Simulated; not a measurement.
Reaction (ligand exchange at the Al–C bond): `C#[C][Al]([CH3])[CH3]` + `O=C/C=C\O` → `[CH3][Al-]1([CH3])[O]C=CC=[O+]1` + `C#C`

Program: an electronic-structure code. Geometries: PBE0-D4/def2-TZVP. ΔE: electronic, gas phase. CBS: MP2 limit from def2 TZ/QZ plus the TZ coupled-cluster correction, frozen cores. This one scheme is used for every species. Functionals use def2-TZVPP. Each species was taken in one conformer, which may not be the lowest.

`C#[C][Al]([CH3])[CH3]`:

```xyz
12

C     2.877    0.078    1.057
C     1.741    0.049    0.638
Al   -0.057    0.006   -0.032
C    -0.533    1.166   -1.522
C    -1.308   -1.208    0.835
H     3.877    0.104    1.426
H    -1.358    1.832   -1.251
H    -0.884    0.577   -2.377
H     0.302    1.784   -1.860
H    -1.429   -0.946    1.892
H    -0.928   -2.235    0.818
H    -2.299   -1.207    0.374
```

`O=C/C=C\O`:

```xyz
9

O     0.324    0.151    1.724
C     0.990   -0.168    0.734
C     0.458   -0.207   -0.590
C    -0.849    0.124   -0.777
O    -1.649    0.476    0.193
H     2.051   -0.437    0.871
H     1.078   -0.492   -1.427
H    -1.318    0.115   -1.758
H    -1.084    0.438    1.029
```

`[CH3][Al-]1([CH3])[O]C=CC=[O+]1`:

Cartesian coordinates in Å:
```
C -1.767 -1.010 -1.278
Al -0.052 -0.603 -0.439
C 1.551 -1.692 -0.683
O 0.375 1.177 -0.774
C 0.424 2.107 0.079
C 0.162 1.981 1.439
C -0.196 0.761 2.002
O -0.321 -0.333 1.383
H -2.138 -1.997 -0.981
H -1.690 -1.018 -2.370
H -2.541 -0.282 -1.014
H 2.410 -1.293 -0.134
H 1.842 -1.752 -1.737
H 1.397 -2.720 -0.339
H 0.699 3.095 -0.307
H 0.237 2.853 2.073
H -0.393 0.725 3.079
```

`C#C`:

```xyz
4

C    -0.394    0.051    0.447
C     0.394   -0.051   -0.447
H    -1.096    0.142    1.243
H     1.096   -0.142   -1.243
```

```tsv
level	ΔE (kcal/mol)
BLYP-D4	-44.1
B97M-V	-45.8
r2SCAN0-D4	-47.1
revPBE	-37.8
r2SCANh	-45.5
r2SCAN0	-46.4
LC-ωPBE	-44.8
MP2/def2-SVP	-47.2
```

Question: What does CCSD(T)/CBS give? (Estimate.)

Answer: The calculation gave: -45.5 kcal/mol. The listed levels differ from it by 1.4, -0.3, -1.6, 7.7, 0.0, -0.9, 0.7, -1.7 kcal/mol.

Largest T1 diagnostic among the species: 0.018.

Leaving LDA and LC-ωPBE aside and taking each functional with its dispersion term where it has one, the values, not all of them listed here, spread over 8.5 kcal/mol, from BHLYP-D4 to PBE-D4. LDA lies −2.5 kcal/mol from PBE without D4. The D4 term adds −2.9 kcal/mol with B3LYP and −1.7 kcal/mol with PBE0; it sums over pairs of atoms, weighted by their polarisabilities, and B3LYP, whose exchange is more repulsive, gets the larger term. From r2SCAN to r2SCAN0 (25 % exact exchange), in def2-TZVPP and without D4, ΔE moves by −1.5 kcal/mol.

B3LYP here is the variant with VWN-RPA as its local correlation; programs differ in this.

CCSD(T)/CBS has its own doubt, a few kJ/mol and more with outer-core shells, so smaller differences from it don't rank the levels.

Wall-clock times of runs on species here (4 to 17 atoms): BLYP-D4/def2-TZVPP single point (4 runs), 0.35 to 2.7 s each on 2 to 4 threads, plus one NVIDIA H100 GPU for one of the runs; PBE0-D4/def2-TZVPP single point (4 runs), 0.4 to 2.8 s each on 2 to 4 threads, plus one NVIDIA H100 GPU for one of the runs; CCSD(T)/def2-SVP single point (4 runs), 0.25 to 11 s each on 2 to 4 threads, plus one NVIDIA H100 GPU for one of the runs; LC-wPBE/def2-TZVPP single point (2 runs), 2.6 to 8.5 s each on 4 threads, plus one NVIDIA H100 GPU for one of the runs; PBE0-D4/def2-TZVP relaxation (4 runs), 2.4 to 21 s each on 2 to 4 threads, plus one NVIDIA H100 GPU for one of the runs; PBE0-D4/def2-TZVP vibrational analysis (3 runs), 6 s to 2.8 min each on 2 to 4 threads. They ran on AMD EPYC 7R13 or Arm Neoverse V1 (where recorded). Some hosts and some GPUs were shared, so the times are rough. The program was a development build.
